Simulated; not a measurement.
Results of a calculation; reference values are marked as such.
Problem. Coulomb parameter of the 5f shell of the mendelevium ion Md2+ in the model configuration [Rn] 5f12 7s1, as a second difference U = [E(n + 0.25) + E(n - 0.25) - 2 E(n)] / (0.25)^2 with all orbitals relaxed. "Bare": the charge of the atom changes with n. "Screened": the 7s shell takes up the change at fixed total charge, which measures U(5f,5f) + U(7s,7s) - 2 U(5f,7s). Level of theory: scalar-relativistic Kohn-Sham, PBE, spin-unpolarised, spherical densities, finite nucleus; Fermi nuclear charge, rms radius 5.89 fm (estimated from 0.836 A^(1/3) + 0.57 fm) (a radial shooting solver on a logarithmic mesh with Libxc functionals). Estimate both.

Solution. U(bare) = 15.341 eV, U(screened by 7s) = 4.859 eV, against the Slater integral F0(5f,5f) = 23.932 eV with frozen orbitals.

Timing: 5 timed runs behind this took 0.24 s of wall time each, on one thread of Arm Neoverse N1. The hosts were shared with other jobs.
